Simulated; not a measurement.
Reactions of C4H7FSi, SMILES `CC(F)=C=C[SiH3]`.

Calculated with an electronic-structure code (gas phase, PBE0-D4/def2-TZVP geometries, no zero-point term in ΔE). CBS: MP2 limit from def2 TZ/QZ plus the TZ coupled-cluster correction, frozen cores. This one scheme is used for every species. Double bonds are as drawn, so ΔE can hold a change between cis and trans. Functionals use def2-TZVPP. B3LYP here is the variant with VWN-RPA as its local correlation; programs differ in this. Elements past krypton have def2 core potentials. For Te outer-core shells are correlated without core-valence functions, which leaves a few kJ/mol of doubt a bond. Each species was taken in one conformer, which may not be the lowest.

```tsv
reaction	B2PLYP (kJ/mol)	B3LYP-D4 (kJ/mol)	PBE0-D4 (kJ/mol)	CCSD/CBS(def2) (kJ/mol)
`CC(F)=C=C[SiH3]` → `C=C1C[SiH]1CF`	39	42	25	32
`CC(F)=C=C[SiH3]` + `COB(C)OC` → `COB(C)O[SiH3]` + `CC=C=C(C)F`	-146	-143	-139	-149
`CC(F)=C=C[SiH3]` + `O=C[TeH]` → `O=C[Te][SiH3]` + `C=C=C(C)F`	-50	-50	-55	-53
`CC(F)=C=C[SiH3]` + HCl → `FC(Cl)=C=C[SiH3]` + CH₄	39	37	39	48
`CC(F)=C=C[SiH3]` → `C=C=C[SiH](C)F`	-267	-262	-258	-276
`CC(F)=C=C[SiH3]` + CH₄ → `CC=C=C(C)F` + SiH₄	42	43	42	42
`CC(F)=C=C[SiH3]` → `C[SiH2]C1=C(F)C1`	49	56	35	44
`CC(F)=C=C[SiH3]` + `N[SiH2]S` → `N[SiH2]S[SiH3]` + `C=C=C(C)F`	-53	-55	-59	-56
`CC(F)=C=C[SiH3]` + `CC[SiH2][TeH]` → `[SiH3]C[SiH2][TeH]` + `CC=C=C(C)F`	-13	-15	-18	-16
`CC(F)=C=C[SiH3]` + `C/C=C/CCl` → `[SiH3]/C=C\CCl` + `CC=C=C(C)F`	15	13	13	14
```

(1) Give the CCSD(T)/CBS values in the same order. (Best estimate.)

Largest T1 diagnostic: 0.016, for `O=C[TeH]`.

## Answers

(1) The program gave: 31, -147, -54, 45, -274, 43, 44, -57, -16, 13 kJ/mol.

Wall-clock times of runs on species here (2 to 15 atoms): PBE0-D4/def2-TZVPP single point (20 runs), 0.2 to 17 s each on 2 to 4 threads, plus one NVIDIA H100 GPU for 2 of the runs; CCSD(T)/def2-TZVPP single point (20 runs), 0.25 s to 17 min each on 2 to 4 threads, plus one NVIDIA H100 GPU for 2 of the runs. They ran on various AMD EPYC, Arm Neoverse and Intel Xeon processors (where recorded). Some hosts and some GPUs were shared, and the program was a development build.
